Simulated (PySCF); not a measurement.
Compound: PtCpBr(PH3), C5H8BrPPt (singlet state).
Structure used (PBE0-D3(BJ)/def2-SVP), in Å, numbered top down from 1:
```
atom  x, y, z in Å
Pt1    0.238   -0.265   -0.658
C2    -0.734   -0.111    1.343
C3    -0.172    1.239    1.429
C4     1.194    1.128    1.331
C5     1.528   -0.293    1.215
C6     0.346   -1.050    1.415
H7    -1.787   -0.355    1.486
H8    -0.754    2.159    1.452
H9     1.912    1.943    1.253
H10    2.539   -0.694    1.159
H11    0.269   -2.131    1.510
Br12   1.961   -0.270   -2.405
P13   -1.301   -0.311   -2.252
H14   -0.862   -0.041   -3.571
H15   -2.425    0.552   -2.171
H16   -1.987   -1.535   -2.468
```

Probes without a nucleus sit at each ring's centroid and 1 Å off its mean plane on both sides; NICS is minus the shielding there, NICSzz its component along the normal. Level: GIAO B3LYP/pcSseg-1 (def2-TZVP on Pt) (PySCF, non-relativistic apart from core potentials, gas phase) on the PBE0-D3(BJ)/def2-SVP geometry, one conformer. Atoms past krypton carry core potentials. Spin–orbit coupling is left out although an atom past zinc is present.

Ring bond lengths (Å): C2–C3 1.465, C3–C4 1.374, C4–C5 1.465, C5–C6 1.417, C6–C2 1.432.

Question: What do the NICS probes read (ppm)?

Answer: 
```csv
ring,type,NICS(0),"NICS(1), two faces","NICS(1)zz, two faces",rms pucker (Å),"centre to ring atoms, mean (Å)"
C2–C3–C4–C5–C6,5-membered carbocycle,-10.0,-5.6 / -30.0,-18.0 / -33.0,0.06,1.22
```

Question: What do they say, and how far can they be read as aromaticity?

Answer: 
- C2–C3–C4–C5–C6: mean NICS(1)zz -25.5 ppm, shielded. C2, C3, C4, C5, C6 have four or more neighbours, and the NICS criterion for π rings isn't applied. The two faces differ by 15.0 ppm, so no symmetry operation interchanges them. NICS(0) lies 8 ppm above the mean NICS(1).

Question: What field does 9.4 T along the ring normal induce along that normal at the second NICS(1) probe listed for ring C2–C3–C4–C5–C6, 1 Å off the ring?

Answer: NICSzz × B0 = -33.0 ppm × 9.4 T = -310 μT, against the applied field.

Question: What are the shieldings of the ring atoms and their hydrogens in the same run (means over atoms taken as equivalent)?

Answer: 
```tsv
atoms	environment	σ isotropic (ppm)
C2 (×5)	carbon bonded to 2 C, Pt and H	74.1
H7 (×5)	hydrogen on carbon	25.71
```

Question: How do the values depend on the level or the medium?

Answer: 
```json
{"level": "B3LYP/pcSseg-1 (def2-TZVP on Pt), gas", "NICS(0), C2–C3–C4–C5–C6": "-10.0", "mean NICS(1)zz, C2–C3–C4–C5–C6": "-25.5"}
{"level": "PBE0/pcSseg-1 (def2-TZVP on Pt), gas", "NICS(0), C2–C3–C4–C5–C6": "-10.2", "mean NICS(1)zz, C2–C3–C4–C5–C6": "-26.1"}
```

The geometry is the same throughout.

Wall times with 16 atoms in the input: B3LYP/pcSseg-1 Pt:def2-TZVP NMR shielding, 43 s; PBE0/pcSseg-1 Pt:def2-TZVP NMR shielding, 60 s. They ran on one thread of Arm Neoverse V2. Each time covers all that its run computed. The hosts were shared with other jobs.
